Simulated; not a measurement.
C8H7Cl3O2RuSi⁻, that is Ru(C5H4Me)(CO)2(SiCl3) with one electron more. The state is a doublet with charge -1. Geometry PBE0-D4/def2-SVP, that of the neutral singlet; atoms count from 1.

```xyz
22

Ru    0.662    0.091    0.083
C    -1.413    0.535   -0.753
C    -2.089    1.864   -0.811
C    -0.626   -0.065   -1.772
C    -0.237   -1.379   -1.342
C    -0.807   -1.600   -0.057
C    -1.504   -0.417    0.324
H    -2.157    2.324    0.184
H    -3.115    1.749   -1.196
H    -1.555    2.556   -1.476
H    -0.367    0.396   -2.725
H     0.355   -2.096   -1.908
H    -0.716   -2.509    0.537
H    -2.052   -0.275    1.255
C     0.835    1.546    1.238
O     0.886    2.449    1.941
C     2.324    0.423   -0.701
O     3.324    0.618   -1.223
Si    1.785   -1.183    1.675
Cl    0.579   -1.649    3.314
Cl    2.386   -3.036    0.926
Cl    3.503   -0.344    2.488
```

In the def2 sets Ru takes a core potential; there is no spin–orbit coupling. The highest occupied level of the charge -1 doublet lies above zero (up to 1.66 eV). By energy differences it is unbound by 0.26 eV (vertical, to the charge 0 singlet, at PBE0-D4/def2-SVP) and held by the finite basis.

(1) Estimate the Mulliken populations from the PBE0/def2-SVP orbitals of the program.

(2) Where does the spin sit?

(3) And the Mayer bond orders between bonded heavy atoms (over 0.3)?

Results:

(1) 
```csv
atom,charge (e),spin (α − β),d electrons
Ru1,-0.73,0.47,7.32
C2,-0.17,0.16,–
C3,0.09,-0.02,–
C4,-0.03,-0.04,–
C5,-0.03,0.02,–
C6,-0.02,0.08,–
C7,-0.03,-0.04,–
H8,0.03,0.01,–
H9,0.02,0.00,–
H10,0.02,0.01,–
H11,0.01,0.00,–
H12,0.03,0.00,–
H13,0.03,-0.01,–
H14,0.02,0.00,–
C15,0.14,0.13,–
O16,-0.11,0.02,–
C17,0.19,0.02,–
O18,-0.11,0.01,–
Si19,0.64,0.13,–
Cl20,-0.33,0.01,–
Cl21,-0.33,0.02,–
Cl22,-0.31,0.01,–
```
Mulliken values and Mayer orders depend strongly on the basis.

(2) Summed by element: Ru 0.47, C 0.32, H 0.02, O 0.02, Si 0.13, Cl 0.04, of 1 unpaired in all. Largest on single atoms: Ru1 0.47, C2 0.16, C15 0.13.

(3) Ru1–C4 0.33 (2.26 Å); Ru1–C5 0.32 (2.24 Å); Ru1–C6 0.30 (2.24 Å); Ru1–C7 0.37 (2.24 Å); Ru1–C15 1.27 (1.87 Å); Ru1–C17 1.28 (1.87 Å); Ru1–Si19 0.80 (2.33 Å); C2–C3 1.12 (1.49 Å); C2–C4 1.25 (1.42 Å); C2–C7 1.16 (1.44 Å); C4–C5 1.10 (1.44 Å); C5–C6 1.22 (1.42 Å); C6–C7 1.12 (1.42 Å); C15–O16 2.25 (1.15 Å); C17–O18 2.25 (1.14 Å); Si19–Cl20 0.91 (2.09 Å); Si19–Cl21 0.90 (2.09 Å); Si19–Cl22 0.96 (2.08 Å).
